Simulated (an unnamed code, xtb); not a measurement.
System: CH$_{3}$Br$_{2}$Ga, net charge 0, singlet state. SMILES: [CH3][Ga]([Br])[Br]

Atoms: C1, Ga2, Br3, Br4, H5, H6, H7. Bonds: C1-Ga2, C1-H5, C1-H6, C1-H7, Ga2-Br3, Ga2-Br4.

Optimised bond lengths (Å) and angles (degrees) at several levels: GFN-FF with xtb; HF/def2-TZVP with the unnamed code; r2SCAN/def2-TZVP with the unnamed code; B3LYP-D3(BJ)/def2-TZVP with the unnamed code; PBE0/def2-TZVP with the unnamed code.

```
coordinate  GFN-FF  HF/def2-TZVP  r2SCAN/def2-TZVP  B3LYP-D3(BJ)/def2-TZVP  PBE0/def2-TZVP
----------  ------  ------------  ----------------  ----------------------  --------------
C1-Ga2       1.969         1.966               [?]                   1.961           1.949
C1-H5        1.086         1.082               [?]                   1.088           1.090
C1-H6        1.086         1.083             1.090                   1.089           1.090
C1-H7        1.086         1.085             1.092                   1.091           1.092
Ga2-Br3      2.282         2.302               [?]                   2.303           2.287
Ga2-Br4      2.281         2.302               [?]                   2.304           2.287
Ga2-C1-H5    110.2         110.6             110.3                   110.0           110.3
Ga2-C1-H6    110.2         110.3             110.0                   109.7           110.0
Ga2-C1-H7    110.3         109.2               [?]                   108.6           108.8
H5-C1-H6     108.7         109.8               [?]                   110.5           110.3
H5-C1-H7     108.7         108.6             108.9                   109.2           108.9
```

Question: Fill in the missing entries.

Answer: 
- C1-Ga2, r2SCAN/def2-TZVP: 1.946
- C1-H5, r2SCAN/def2-TZVP: 1.089
- Ga2-Br3, r2SCAN/def2-TZVP: 2.284
- Ga2-Br4, r2SCAN/def2-TZVP: 2.285
- Ga2-C1-H7, r2SCAN/def2-TZVP: 108.7
- H5-C1-H6, r2SCAN/def2-TZVP: 110.4
